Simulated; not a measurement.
Calculated with an electronic-structure code (gas phase, PBE0-D4/def2-TZVP geometries, no zero-point term in ΔE). CCSD(T)/CBS is the MP2 limit (def2-TZVPP, def2-QZVPP) plus CCSD(T) − MP2 in def2-TZVPP, frozen cores. This one scheme is used for every species. DFT in def2-TZVPP. B3LYP here is the variant with VWN-RPA as its local correlation; programs differ in this. One conformer a species, not always the lowest.

`CCCBN` + `[BH2][AlH2]` → `CCC[BH][AlH2]` + `BN`  (redistribution)

`CCCBN`:

Z-matrix (Å, degrees):
```
C
C 1 1.520
H 1 1.092 2 111.5
H 1 1.094 2 110.8 3 119.7
H 1 1.093 2 111.4 3 -120.5
C 2 1.533 1 113.4 3 -59.4
H 2 1.095 1 108.9 3 178.5
H 2 1.096 1 109.4 3 63.4
B 6 1.574 2 115.3 1 69.2
H 6 1.097 2 109.7 1 -165.6
H 6 1.101 2 108.1 1 -51.1
N 9 1.392 6 121.3 2 138.6
H 9 1.202 6 122.1 2 -41.9
H 12 1.007 9 123.1 6 -0.7
H 12 1.005 9 123.2 6 178.6
```

`[BH2][AlH2]`:

Cartesian coordinates in Å:
```
B 0.723 -0.361 0.766
Al -0.650 0.324 -0.689
H 0.918 -1.526 0.981
H 1.374 0.382 1.449
H -0.191 0.582 -2.193
H -2.175 0.599 -0.314
```

`CCC[BH][AlH2]`:

```xyz
15

C     1.559   -0.697   -0.405
C     0.920   -0.142    0.857
C     0.138    1.138    0.592
B    -1.174    1.057   -0.243
Al   -2.209   -0.734   -0.752
H     0.807   -0.899   -1.177
H     2.096   -1.628   -0.214
H     2.269    0.019   -0.830
H     0.246   -0.893    1.290
H     1.697    0.030    1.609
H     0.799    1.933    0.220
H    -0.246    1.558    1.543
H    -1.650    2.119   -0.564
H    -3.234   -1.435    0.252
H    -2.017   -1.426   -2.178
```

`BN`:

```xyz
6

B    -0.656   -0.042    0.183
N     0.675    0.043   -0.188
H    -1.403   -0.700   -0.482
H    -1.025    0.544    1.159
H     1.357    0.577    0.323
H     1.053   -0.423   -0.996
```

| level | ΔE (kJ/mol) | difference from CCSD(T)/CBS |
| --- | --- | --- |
| B3LYP-D4 | -13.7 | -3.4 |
| ωB97X-V | -10.8 | -0.5 |
| B2PLYP | -10.1 | 0.2 |
| PBE | -15.1 | -4.8 |
| r2SCAN | -13.5 | -3.2 |
| SCS-MP2/def2-TZVPP | -9.0 | 1.3 |
| CCSD/def2-TZVPP | -7.7 | 2.6 |
| HF/def2-QZVPP | -1.3 | 9.0 |
| MP2/def2-QZVPP | -11.4 | -1.1 |
| CCSD/CBS(def2) | -8.3 | 2.0 |
| CCSD(T)/CBS | -10.3 | 0 |

Largest T1 diagnostic among the species: 0.012.

The D4 term adds −3.9 kJ/mol with B3LYP and −2.2 kJ/mol with PBE0; it sums over pairs of atoms, weighted by their polarisabilities, and B3LYP, whose exchange is more repulsive, gets the larger term. In def2-TZVPP, CCSD(T) changes the Hartree–Fock value by −8.4 kJ/mol (the triples alone add −2.0 kJ/mol) and MP2 changes it by −9.7 kJ/mol.

CCSD(T)/CBS has its own doubt, a few kJ/mol and more with outer-core shells, so smaller differences from it don't rank the levels.

Wall-clock times of runs on species here (6 to 15 atoms): PBE0-D4/def2-TZVPP single point (4 runs), 0.65 to 3.6 s each on 2 to 4 threads; B3LYP-D4/def2-TZVPP single point (4 runs), 0.8 to 6.5 s each on 2 to 4 threads; PBE0-D4/def2-TZVP vibrational analysis (3 runs), 9 s to 3.1 min each on 2 to 4 threads; PBE0-D4/def2-TZVP relaxation (4 runs), 3.3 to 51 s each on 2 to 4 threads; CCSD(T)/def2-QZVPP single point (2 runs), 18 s to 3.7 min each on 2 threads; CCSD(T)/def2-TZVPP single point (4 runs), 2.1 s to 14 min each on 2 to 4 threads. They ran on Arm Neoverse V2 or Intel Xeon Platinum 8488C (where recorded). Some hosts were shared with other jobs. The program was a development build.
